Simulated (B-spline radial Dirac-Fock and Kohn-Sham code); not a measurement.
# Ra⁶⁶⁺: eigenvalues, ΔSCF and the reference

System: radium as Ra⁶⁶⁺ in the configuration 1s2 2s2 2p6 3s2 3p6 3d4.

The density-functional columns are spherical, spin-unpolarised Dirac-Kohn-Sham results without Breit or QED terms: −ε is minus the orbital energy of the initial state and ΔSCF the difference of two total energies. The reference in the last column comes from Dirac-Fock (average of configuration) total-energy differences with a finite nucleus, the Breit interaction including its frequency dependence, and self-energy and vacuum-polarisation corrections. All numbers are from a radial atomic solver, in eV; a selection of levels is shown. The Kohn-Sham columns are given as differences from the reference. For the 1s level of heavy atoms much of the gap between ΔSCF and the reference is the Breit and QED part, -631.2 eV here; for other levels the error of the functional can be larger.

| level | LDA −ε − DF | LDA ΔSCF − DF | Dirac-Fock |
| --- | --- | --- | --- |
| 1s | -144.5 | +626.6 | 108956.5 |
| 2s | -207.6 | -22.5 | 24131.8 |
| 2p1/2 | -141.6 | +87.6 | 23418.0 |
| 2p3/2 | -170.1 | +21.3 | 20339.8 |
| 3s | -105.6 | -28.5 | 9190.5 |
| 3p1/2 | -69.7 | +12.7 | 8890.7 |
| 3p3/2 | -75.4 | -0.8 | 8106.4 |
| 3d | -79.0 | +6.6 | 7626.3 |

Values without a named source are computed, but for edge energies of neutral atoms, which are taken from tables.
